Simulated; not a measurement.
Reactions of CH7BSiZn (`C[SiH2][BH][ZnH]`).

Calculated with an electronic-structure code (gas phase, PBE0-D4/def2-TZVP geometries, no zero-point term in ΔE). CCSD(T)/CBS adds triple-zeta CCSD(T) − MP2 to the extrapolated MP2 energy (def2 sets, frozen cores). This one scheme is used for every species. Functionals use def2-TZVPP. Scalar relativity is left out up to krypton. One conformer a species, not always the lowest.

```
                                                                             reaction  PBE-D4 (eV)  CCSD/CBS(def2) (eV)  HF/CBS(def2) (eV)  ωB97M-V (eV)
                                 `C[SiH2][BH][ZnH]` + HCl → `Cl[BH][ZnH]` + `C[SiH3]`        -1.11                -1.15              -1.28         -1.20
                     `C[SiH2][BH][ZnH]` + `NCC1CO1` → `[ZnH][CH2]C1CO1` + `C[SiH2]BN`        -2.35                -2.34              -2.17         -2.41
`C[SiH2][BH][ZnH]` + `C[O][Al]([CH3])[OH]` → `CO[BH][ZnH]` + `C[SiH2][Al]([CH3])[OH]`        -0.39                -0.16              -0.06         -0.22
                                      `C[SiH2][BH][ZnH]` + H₂ → `B[SiH2]C` + `[ZnH2]`        -0.20                -0.33              -0.65         -0.33
                      `C[SiH2][BH][ZnH]` + `O[SiH3]` → `O[SiH2][BH][ZnH]` + `C[SiH3]`        -0.08                -0.08              -0.10         -0.09
                           `C[SiH2][BH][ZnH]` + `CCCS` → `CC[CH2][ZnH]` + `C[SiH2]BS`        -1.53                -1.45              -1.32         -1.48
                        `C[SiH2][BH][ZnH]` + `O[SiH3]` → `C[SiH2]BO[SiH3]` + `[ZnH2]`        -1.48                -1.50              -1.69         -1.57
                            `C[SiH2][BH][ZnH]` + `C#CO` → `C#C[BH][ZnH]` + `C[SiH2]O`        -2.49                -2.78              -2.89         -2.72
                  `C[SiH2][BH][ZnH]` + `COB[SiH3]` → `C[SiH2]OB[SiH3]` + `C[BH][ZnH]`        -1.78                -2.01              -2.10         -2.02
          `C[SiH2][BH][ZnH]` + `[CH3][AlH][Cl]` → `[CH3][AlH][SiH2]C` + `Cl[BH][ZnH]`         0.55                 0.72               0.80          0.70
```

Q: Give the CCSD(T)/CBS values in the same order. (Estimate.)

A: The calculation gave: -1.15, -2.38, -0.20, -0.27, -0.07, -1.49, -1.50, -2.78, -1.98, 0.69 eV.

Largest T1 diagnostic: 0.016, for `[ZnH2]`.

Wall-clock times of runs on species here (2 to 14 atoms): PBE-D4/def2-TZVPP single point (27 runs), 0.1 to 4.2 s each on 2 to 4 threads, plus one NVIDIA H100 GPU for one of the runs; B97M-V/def2-TZVPP single point (20 runs), 0.15 to 19 s each on 2 to 4 threads; PBE0-D4/def2-TZVP relaxation (27 runs), 0.15 to 90 s each on 2 to 4 threads, plus one NVIDIA H100 GPU for one of the runs; PBE0-D4/def2-TZVP vibrational analysis (20 runs), 0.15 s to 4.7 min each on 2 to 4 threads. They ran on various AMD EPYC, Arm Neoverse and Intel Xeon processors (where recorded). Some hosts and some GPUs were shared with other jobs. The program was a development build.
